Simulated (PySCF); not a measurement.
## Ionisation energy along the 3-electron series

Calculated with PySCF 2.14 and a two-component X2C-1e Hamiltonian (Gaussian nucleus, no Breit or QED terms), each ion in its own even-tempered basis scaled to its charge; GMP2 freezes nothing and drops the highest virtual spinors. Values in eV. NIST values: (m) measured, (s) semi-empirical, (t) theoretical.

```tsv
ion	configuration	GHF (screened spin-orbit)	GMP2 (screened spin-orbit)	NIST
Ac⁸⁶⁺	[He] 2s1	30344.5	30344.8	30293.1 ± 0.5 (t)
Pa⁸⁸⁺	[He] 2s1	32027.3	32027.6	31971.6 ± 0.6 (t)
```

(1) Fill in the row of Th⁸⁷⁺.

Answers

(1) configuration: [He] 2s1; GHF (screened spin-orbit): 31176.9; GMP2 (screened spin-orbit): 31177.2; NIST: 31122.8 ± 0.6 (t).
